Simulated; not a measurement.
Results of a calculation; reference values are marked as such.
Species: Pu32+. Configuration: [Kr] 4d10 4f14 5s2 (the NIST ground configuration). Code: a radial shooting solver on a logarithmic mesh with Libxc functionals. Model: scalar-relativistic Kohn-Sham, PBE, spin-polarised, spherical densities, finite nucleus; Fermi nuclear charge, rms radius 5.8948 fm. Some entries of the table are withheld. Estimate them.

orbital  occ.  eigenvalue (eV)  r(max) (bohr)
1s          2        -123152.2       0.007817
2s          2        -23997.62        0.04672
2p          6        -19969.83        0.04015
3s          2        -6793.437         0.1323
3p          6              (1)         0.1355
3d         10        -4744.482         0.1108
4s          2        -2415.655            (2)
4p          6        -2047.456            (3)
4d         10        -1688.871         0.3152
4f         14        -1315.908         0.2703
5s          2        -1159.777         0.5803

Answer. 
(1) 3p eigenvalue (eV): -5679.278
(2) 4s r(max) (bohr): 0.2931
(3) 4p r(max) (bohr): 0.3136

The run behind this took 0.21 s on one thread (processor not recorded).
